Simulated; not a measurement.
`C[SiH2]OCN` and `CCOCN` differ in one atom or group.

PBE0-D4/def2-TZVP geometries, multiplicity 1. Each molecule was computed in one conformer, which needn't be the lowest.

| property | `C[SiH2]OCN` |
| --- | --- |
| HOMO energy (PBE/def2-TZVPP) / eV | -5.67 |
| HOMO energy (ωB97M-V/def2-TZVPP) / eV | -9.58 |
| size of the dipole moment (PBE/def2-TZVPP) / D | 2.18 |
| HOMO–LUMO gap (ωB97M-V/def2-TZVPP) / eV | 11.93 |
| LUMO energy (B3LYP/def2-TZVPP) / eV | 0.56 |
| LUMO energy (PBE0/def2-TZVPP) / eV | 0.86 |

(1) What does the change do to each property? (Estimate.)

Results:

(1) Computed: 
```json
{"property": "HOMO energy (PBE/def2-TZVPP) / eV", "`CCOCN`": "-5.78", "shift": "-0.11"}
{"property": "HOMO energy (ωB97M-V/def2-TZVPP) / eV", "`CCOCN`": "-9.81", "shift": "-0.23"}
{"property": "size of the dipole moment (PBE/def2-TZVPP) / D", "`CCOCN`": "0.73", "shift": "-1.45"}
{"property": "HOMO–LUMO gap (ωB97M-V/def2-TZVPP) / eV", "`CCOCN`": "12.46", "shift": "0.53"}
{"property": "LUMO energy (B3LYP/def2-TZVPP) / eV", "`CCOCN`": "0.89", "shift": "0.33"}
{"property": "LUMO energy (PBE0/def2-TZVPP) / eV", "`CCOCN`": "1.25", "shift": "0.39"}
```

With PBE0 the HOMO falls by 0.22 eV and the LUMO rises by 0.39 eV, so the gap widens by about 0.61 eV. PBE moves the HOMO by -0.11 eV and ωB97M-V by -0.23 eV. Dipoles are sizes alone; their direction can turn.

Positive LUMOs are unbound, so they and the gaps depend on the basis.

B3LYP here is the variant with VWN-RPA as its local correlation; programs differ in this.

Wall times of runs on species here (14 atoms): PBE0-D4/def2-TZVPP single point (2 runs), 2.6 to 3.2 s each; B97M-V/def2-TZVPP single point, 6.5 s; wB97M-V/def2-TZVPP single point (2 runs), 8.5 to 12 s each; PBE0-D4/def2-TZVP relaxation (2 runs), 19 to 29 s each; PBE0-D4/def2-TZVP vibrational analysis, 3.2 min. They ran on 4 threads of Arm Neoverse V1 or Intel Xeon Platinum 8488C. The hosts were shared, and the program was a development build.
